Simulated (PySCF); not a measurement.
## Ionisation energy of Ac⁷²⁺ by level of theory

Ac⁷²⁺ [Ne] 3s2 3p5 [3p1/2^2 3p3/2^3, M_J = 3/2] → Ac⁷³⁺ [Ne] 3s2 3p4 [3p1/2^2 3p3/2^2, M_J = 2], as a difference of total energies. All numbers are calculated (PySCF 2.14, the two-component X2C-1e Hamiltonian, in an even-tempered Gaussian basis (17 s from 27 bohr⁻², ratio 2.4; 15 p from 35 bohr⁻², ratio 2.4; 4 d from 120 bohr⁻², ratio 2.6; 4 f from 180 bohr⁻², ratio 2.6)). Correlated levels: 1s2 frozen; the 50 highest virtual spinors dropped. "Screened" scales the spin-orbit matrix elements by Boettger's factors to mimic the two-electron term; Breit and QED terms are absent.

```csv
method,ionisation energy (eV)
GHF (spin-free),9365.9
GMP2 (spin-free),9367.3
GHF (screened spin-orbit),9130.8
GMP2 (screened spin-orbit),9132.1
```

Breit and QED terms and the two-electron picture change are absent.

The spin-free rows relax to the high-spin LS determinant and lack the spin-orbit shift.

The labels give the starting determinants; with spin-orbit coupling the two ends relaxed to ⟨J²⟩ = 3.75, ⟨L²⟩ = 2.11, ⟨S²⟩ = 0.86 and ⟨J²⟩ = 6.00, ⟨L²⟩ = 3.38, ⟨S²⟩ = 1.44.

For comparison: 9120 ± 70 eV (theoretical estimate listed by NIST; NIST Atomic Spectra Database, ionization energies).
